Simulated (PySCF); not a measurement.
H4N2Zn, singlet, at a GFN2-xTB geometry (such geometries of metal compounds can be far from the true shape); CASSCF(10,9)/6-31G (PySCF).

A correct input:

PySCF was given this input:
```python
from pyscf import gto, scf, mcscf
import numpy

mol = gto.M(
    atom='''
Zn    0.006582    0.146942    0.063914
N     1.151653    0.235476   -1.365862
H     1.938844   -0.397383   -1.318310
H     1.519156    1.119459   -1.685020
N    -1.188519   -0.770571    1.111702
H    -2.137879   -0.829503    0.769422
H    -1.259519   -0.555170    2.095613
''',
    basis='6-31g',
    charge=0,
    spin=0,
    verbose=3,
)

mf = scf.RHF(mol)
mf.kernel()
mc = mcscf.CASSCF(mf, 9, 10)
mc.fix_spin_(ss=0.0)
mc.kernel()
occ = numpy.linalg.eigvalsh(mc.fcisolver.make_rdm1(mc.ci, mc.ncas, mc.nelecas))[::-1]
ss = mc.fcisolver.spin_square(mc.ci, mc.ncas, mc.nelecas)[0]
print('natural occupations', occ.round(4), ' <S^2>', round(ss, 4))
```

It converges to -1888.76288 Eh.

Edit:
```diff
 mf.kernel()
-mc = mcscf.CASSCF(mf, 9, 10)
+mc = mcscf.CASSCF(mf, 54, 10)
 mc.fix_spin_(ss=0.0)
```

Question: What does the program do after this edit?

Answer: The active space reaches past the basis. The run stops with an error: `AssertionError`.

Edit:
```diff
 mc.fix_spin_(ss=0.0)
+mc.max_cycle_macro = 1
 mc.kernel()
```

Question: What happens when this is run?

Answer: max_cycle_macro is too small. The run doesn't converge: `natural occupations [1.9988e+00 1.9930e+00 1.9884e+00 1.9767e+00 1.9735e+00 3.4500e-02`.
